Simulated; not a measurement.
Reaction (substitution at a C–O bond): `O=CO[SiH2][SiH3]` + `OC[SiH2]O` → `O=CO[SiH2]CO` + `O[SiH2][SiH3]`

Gas-phase electronic energies from the program, PBE0-D4/def2-TZVP geometries. CCSD(T)/CBS adds triple-zeta CCSD(T) − MP2 to the extrapolated MP2 energy (def2 sets, frozen cores). DFT in def2-TZVPP. B3LYP here is the variant with VWN-RPA as its local correlation; programs differ in this. Each species was taken in one conformer, which may not be the lowest.

| level | ΔE (kJ/mol) | difference from CCSD(T)/CBS |
| --- | --- | --- |
| PBE-D4 | 6.8 | 2.9 |
| r2SCAN-D4 | 5.8 | 1.9 |
| PBE0-D4 | 4.6 | 0.7 |
| B3LYP-D4 | 3.9 | 0.0 |
| ωB97X-V | 3.6 | -0.3 |
| ωB97M-V | 4.6 | 0.7 |
| B2PLYP | 2.3 | -1.6 |
| PBE | 5.2 | 1.3 |
| r2SCAN | 5.6 | 1.7 |
| PBE0 | 3.2 | -0.7 |
| B3LYP | 1.1 | -2.8 |
| HF/def2-TZVPP | -4.2 | -8.1 |
| MP2/def2-TZVPP | 3.6 | -0.3 |
| SCS-MP2/def2-TZVPP | 2.3 | -1.6 |
| CCSD/def2-TZVPP | 1.7 | -2.2 |
| CCSD(T)/def2-TZVPP | 3.3 | -0.6 |
| HF/def2-QZVPP | -4.4 | -8.3 |
| MP2/def2-QZVPP | 3.9 | 0.0 |
| SCS-MP2/def2-QZVPP | 2.4 | -1.5 |
| HF/CBS(def2) | -4.4 | -8.3 |
| MP2/CBS(def2) | 4.2 | 0.3 |
| CCSD/CBS(def2) | 2.3 | -1.6 |
| CCSD(T)/CBS | 3.9 | 0 |

Largest T1 diagnostic among the species: 0.016.

In def2-TZVPP, CCSD(T) changes the Hartree–Fock value by +7.5 kJ/mol (the triples alone add +1.6 kJ/mol) and MP2 changes it by +7.8 kJ/mol.

CCSD(T)/CBS has its own doubt, a few kJ/mol and more with outer-core shells, so smaller differences from it don't rank the levels.

Wall-clock times of runs on species here (9 to 12 atoms): PBE-D4/def2-TZVPP single point (4 runs), 2.2 to 3.4 s each; r2SCAN-D4/def2-TZVPP single point (4 runs), 3.7 to 7.5 s each; MP2/def2-QZVPP single point (4 runs), 11 to 31 s each; PBE0-D4/def2-TZVP vibrational analysis (3 runs), 80 s to 2.7 min each. They ran on 2 to 4 threads of various AMD EPYC and Arm Neoverse processors (where recorded). Some hosts were shared with other jobs. The program was a development build.
